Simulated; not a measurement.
Cn97+, configuration [Ne] 3s2 3p3 (not the ground configuration). Method: scalar-relativistic Kohn-Sham, PBE, spin-polarised, spherical densities, finite nucleus; open shells are filled with parallel spins first (spin-orbit coupling, left out, can overturn this in heavy ions); Fermi nuclear charge, rms radius 6.07 fm (estimated from 0.836 A^(1/3) + 0.57 fm); computed with a radial shooting solver on a logarithmic mesh with Libxc functionals.

Normalised radial functions P(r) = r R(r), r in bohr:

```
   r/bohr * 2s down, o 3p down (the largest magnitude, 4.99, reaches the edge; | marks zero, & curves that meet)
0.0004478                             o       *
0.0005558                             o        *
0.0006843                             o         *
0.0008493                             o          *
 0.001046                             o           *
 0.001298                             o            *
 0.001598                             |o            *
 0.001983                             |o             *
 0.002442                             |o              *
  0.00303                             |o              *
 0.003731                             | o             *
  0.00463                             |  o           *
 0.005701                             |  o         *
 0.007075                             |    o    *
 0.008781                             |     &
  0.01081                             |*     o
  0.01342                        *    |        o
  0.01652                 *           |         o
   0.0205          *                  |          o
  0.02525     *                       |          o
  0.03133  *                          |         o
  0.03858  *                          |     o
  0.04788      *                      |o
  0.05895            *          o     |
  0.07316                o *          |
  0.09007            o          *     |
   0.1118           o               * |
   0.1387               o            *|
   0.1708                    o        *
    0.212                         o   *
    0.261                            o*
    0.324                             &
```

2s down: eigenvalue -49287 eV, 1 radial node at r = 0.0112 bohr, <r> = 0.0409 bohr, 90 % of the charge inside 0.0647 bohr. 3p down (empty): eigenvalue -16675.8 eV, 1 radial node at r = 0.0488 bohr, <r> = 0.109 bohr, 90 % of the charge inside 0.162 bohr.

The calculation behind this took 0.17 s of wall time on one thread (processor not recorded).
